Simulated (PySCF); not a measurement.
This script is equivalent to a calculation on Po⁺ (polonium, charge +1).

```python
from pyscf import gto, scf, dft, mp, cc
import basis_set_exchange as bse
txt = bse.get_basis("def2-TZVP", elements=["Po"], fmt="nwchem", header=False)
cut = txt.index("\nECP")
mol = gto.M(atom="Po 0 0 0", charge=1, spin=3, symmetry="D2h",
            basis=gto.basis.parse(txt[:cut]),
            ecp={"Po": gto.basis.parse_ecp(txt[cut:])})
mf = scf.UHF(mol)
mf.irrep_nelec = {'Ag': (4, 4), 'B1g': (1, 1), 'B2g': (1, 1), 'B3g': (1, 1), 'B1u': (2, 1), 'B2u': (2, 1), 'B3u': (2, 1)}
mf.kernel()
```

Task: What total energy does it give?

Result: -236.45900 hartree (calculated).

Task: Which occupied shell lies highest, and where?

Result: 6p α, at -17.911 eV.

Task: What is ⟨S²⟩, and what would a pure spin state give?

Result: 3.755, against 3.75.

Energies and moments cover only the electrons outside the core potential. Spin-orbit coupling, which splits the p, d and f shells strongly at this Z, is absent. Spin-orbit coupling is strong in this species (close to jj coupling), so the high-spin LS determinant is a model state, not a physical level.

The run behind this took 0.19 s on one thread of Intel Xeon 6975P-C. The host was shared, so the time is rough. Work shared with other runs, such as the integrals, isn't counted.
